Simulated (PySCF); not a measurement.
Isomers of [C7H9O2]-.

All values: PBE0/pcSseg-1 (PySCF) at GFN2-xTB geometries, gas phase, one conformer each.

**Question.** Rank by LUMO energy, lowest first.
A. `[CH3:1][CH:2]([CH3:3])[c:4]1[cH:5][o:6][c:7]([O-:8])[cH:9]1` (charge -1) with C1–C2–C4–C5 -119°
B. `[CH2:1]=[CH:2][CH2:3]/[C:4]([O-:5])=[CH:6]\[C:7]([CH3:8])=[O:9]` (charge -1) with C1–C2–C3–C4 -108°, C2–C3–C4–O5 97°, C4–C6–C7–C8 -177°
C. `[CH2:1]=[C:2]1[CH2:3][CH2:4][CH2:5][C@H:6]1[C:7](=[O:8])[O-:9]` (charge -1) with C5–C6–C7–O8 -157°, C1–C2–C3–C4 -147°, C2–C3–C4–C5 -38°, C3–C4–C5–C6 30°, C4–C5–C6–C7 -127°

**Answer.** B (4.08 eV), C (4.26 eV), A (4.69 eV).

**Question.** Rank by the lowest Hirshfeld charge on any atom, lowest value first.
A. `[CH2:1]=[C:2]1[CH2:3][CH2:4][CH2:5][C@H:6]1[C:7](=[O:8])[O-:9]` (charge -1) with C5–C6–C7–O8 -157°, C1–C2–C3–C4 -147°, C2–C3–C4–C5 -38°, C3–C4–C5–C6 30°, C4–C5–C6–C7 -127°
B. `[CH2:1]=[CH:2][CH2:3]/[C:4]([O-:5])=[CH:6]\[C:7]([CH3:8])=[O:9]` (charge -1) with C1–C2–C3–C4 -108°, C2–C3–C4–O5 97°, C4–C6–C7–C8 -177°
C. `[O:1]=[C:2]([O-:3])/[CH:4]=[CH:5]/[CH:6]1[CH2:7][CH2:8][CH2:9]1` (charge -1) with O1–C2–C4–C5 1°, C4–C5–C6–C7 -128°, C5–C6–C7–C8 -131°, C6–C7–C8–C9 11°, C7–C8–C9–C6 -11°, C5–C6–C9–C8 131°

**Answer.** C (-0.448 e), A (-0.420 e), B (-0.372 e).

**Question.** Rank by HOMO–LUMO gap, highest first.
A. `[CH2:1]=[C:2]1[CH2:3][CH2:4][CH2:5][C@H:6]1[C:7](=[O:8])[O-:9]` (charge -1) with C5–C6–C7–O8 -157°, C1–C2–C3–C4 -147°, C2–C3–C4–C5 -38°, C3–C4–C5–C6 30°, C4–C5–C6–C7 -127°
B. `[CH3:1][CH:2]([CH3:3])[c:4]1[cH:5][o:6][c:7]([O-:8])[cH:9]1` (charge -1) with C1–C2–C4–C5 -119°
C. `[CH2:1]=[CH:2][CH2:3]/[C:4]([O-:5])=[CH:6]\[C:7]([CH3:8])=[O:9]` (charge -1) with C1–C2–C3–C4 -108°, C2–C3–C4–O5 97°, C4–C6–C7–C8 -177°

**Answer.** A (5.51 eV), C (5.25 eV), B (4.34 eV).

All values together:

| SMILES | HOMO (eV) | LUMO (eV) | lowest IAO charge (e) | highest IAO charge (e) | lowest Hirshfeld charge (e) | highest Hirshfeld charge (e) |
| --- | --- | --- | --- | --- | --- | --- |
| CC(C)c1coc([O-])c1 | 0.35 | 4.69 | -0.642 (O) | +0.421 (C) | -0.453 (O) | +0.077 (C) |
| O=C([O-])/C=C/C1CCC1 | -1.12 | 4.06 | -0.667 (O) | +0.500 (C) | -0.448 (O) | +0.089 (C) |
| C=C1CCC[C@H]1C(=O)[O-] | -1.25 | 4.26 | -0.641 (O) | +0.519 (C) | -0.420 (O) | +0.121 (C) |
| C=CC/C([O-])=C\C(C)=O | -1.17 | 4.08 | -0.590 (O) | +0.340 (C) | -0.372 (O) | +0.087 (C) |

Conformers: `[CH3:1][CH:2]([CH3:3])[c:4]1[cH:5][o:6][c:7]([O-:8])[cH:9]1` (charge -1) with C1–C2–C4–C5 -119°; `[O:1]=[C:2]([O-:3])/[CH:4]=[CH:5]/[CH:6]1[CH2:7][CH2:8][CH2:9]1` (charge -1) with O1–C2–C4–C5 1°, C4–C5–C6–C7 -128°, C5–C6–C7–C8 -131°, C6–C7–C8–C9 11°, C7–C8–C9–C6 -11°, C5–C6–C9–C8 131°; `[CH2:1]=[C:2]1[CH2:3][CH2:4][CH2:5][C@H:6]1[C:7](=[O:8])[O-:9]` (charge -1) with C5–C6–C7–O8 -157°, C1–C2–C3–C4 -147°, C2–C3–C4–C5 -38°, C3–C4–C5–C6 30°, C4–C5–C6–C7 -127°; `[CH2:1]=[CH:2][CH2:3]/[C:4]([O-:5])=[CH:6]\[C:7]([CH3:8])=[O:9]` (charge -1) with C1–C2–C3–C4 -108°, C2–C3–C4–O5 97°, C4–C6–C7–C8 -177°.

Cost: 4 timed runs behind this (PBE0/pcSseg-1 NMR shielding; inputs of 18 atoms) took 29 to 37 s of wall time each, on one thread of Arm Neoverse V1. The hosts were shared, so the times are rough.
